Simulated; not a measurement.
Fr V, configuration [Hg] 6p3. Method: scalar-relativistic Kohn-Sham, LDA (Slater exchange, Perdew-Wang correlation), spin-polarised, spherical densities, finite nucleus; open shells are filled with parallel spins first (spin-orbit coupling, left out, can overturn this in heavy ions); Fermi nuclear charge, rms radius 5.6951 fm; computed with a radial shooting solver on a logarithmic mesh with Libxc functionals.

Normalised radial functions P(r) = r R(r), r in bohr:

r	5d up	6p up
0.0005753	0.0000	0.0007
0.0008933	0.0000	0.0014
0.001398	0.0000	0.0028
0.002171	0.0001	0.0057
0.003398	0.0005	0.0117
0.005276	0.0015	0.0231
0.008192	0.0046	0.0439
0.01282	0.0144	0.0786
0.01991	0.0414	0.1226
0.03091	0.1078	0.1501
0.04838	0.2400	0.0982
0.07512	0.3951	-0.0717
0.1176	0.3590	-0.2082
0.1826	-0.1135	-0.0014
0.2835	-0.6031	0.2945
0.4437	-0.1343	-0.0526
0.6889	0.8938	-0.4489
1.07	1.0587	0.1346
1.674	0.4562	0.8245
2.6	0.0733	0.5822
4.069	0.0027	0.1119
6.318	0.0000	0.0042

5d up: eigenvalue -98.106 eV, 2 radial nodes at r = 0.169, 0.470 bohr, <r> = 1.03 bohr, 90 % of the charge inside 1.51 bohr. 6p up: eigenvalue -48.627 eV, 4 radial nodes at r = 0.0641, 0.183, 0.427, 1.00 bohr, <r> = 2.00 bohr, 90 % of the charge inside 2.84 bohr.

The run behind this took 0.29 s of wall time on one thread (processor not recorded).
